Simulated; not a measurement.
All-electron atom: At8+ in [Xe] 4f14 5d9.

Calculated with a radial shooting solver on a logarithmic mesh with Libxc functionals: scalar-relativistic Kohn-Sham, PBE, spin-polarised, spherical densities, point nucleus; open shells are filled with parallel spins first (spin-orbit coupling, left out, can overturn this in heavy ions).

Energy parts (eV):
part                       energy
total                  -621831.29
kinetic                 710968.39
electron-nucleus      -1550240.61
Hartree                 228530.89
exchange-correlation    -11089.95

Orbitals (lengths in bohr, moments of r in powers of bohr):
orbital,occ.,eigenvalue (eV),<1/r>
1s up,1,-96056.09,107.4
1s down,1,-96056.08,107.4
2s up,1,-17504.08,25.25
2s down,1,-17503.93,25.25
2p up,3,-14898.07,21.86
2p down,3,-14897.94,21.86
3s up,1,-4353.697,9.347
3s down,1,-4353.636,9.347
3p up,3,-3614.636,8.373
3p down,3,-3614.569,8.373
3d up,5,-2896.927,7.834
3d down,5,-2896.817,7.834
4s up,1,-1108.880,4.044
4s down,1,-1108.742,4.044
4p up,3,-866.8521,3.614
4p down,3,-866.7247,3.614
4d up,5,-597.8524,3.257
4d down,5,-597.7036,3.257
4f up,7,-303.5676,2.887
4f down,7,-303.3897,2.888
5s up,1,-293.8588,1.752
5s down,1,-293.1041,1.754
5p up,3,-223.2579,1.518
5p down,3,-222.3792,1.520
5d up,5,-143.4112,1.231
5d down,4,-142.4843,1.231
6s up,0,-110.0577,0.8012
6s down,0,-109.5219,0.7985
6p up,0,-89.7558,0.6939
6p down,0,-89.3510,0.6916
5f up,0,-73.4680,0.8015
5f down,0,-72.7954,0.7961
6d up,0,-65.7421,0.5701
6d down,0,-65.4564,0.5686

The highest occupied level is 5d down at -142.48 eV. For comparison, the ionisation energy in NIST's Atomic Spectra Database is 149 eV (theoretical). In exact Kohn-Sham theory the highest level is minus the ionisation energy, but local and semilocal functionals leave it too shallow, through self-interaction and a potential that decays too fast; potentials with the right tail come closer.

Cost: the calculation behind this took 0.35 s of wall time on one thread of Intel Xeon Platinum 8488C. The host was shared, so the time is rough.
